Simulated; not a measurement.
System: BH (charge 0, singlet). 
Coordinates optimised at B3LYP-D3(BJ)/def2-TZVP:
```
B
H 1 1.2331
```
Charge 0, spin multiplicity 1.

Parts of the frozen-core correlation energy in STO-3G (hartree). Frozen orbitals: 1; correlated occupied orbitals by spin: 2 and 2; virtual: 3 and 3.

```
term                            value
-------------------------  ----------
reference (HF)              -24.75277
MP2 opposite-spin            -0.02902
MP2 same-spin              (withheld)
CCSD correlation             -0.05673
(T)                          -0.00004
FCI minus CCSD(T)          (withheld)
T1 diagnostic              (withheld)
largest doubles amplitude       0.159
```

Q: What belongs in the gaps?

A: 
- MP2 same-spin, value: 0.00000
- FCI minus CCSD(T), value: -0.00010
- T1 diagnostic, value: 0.011
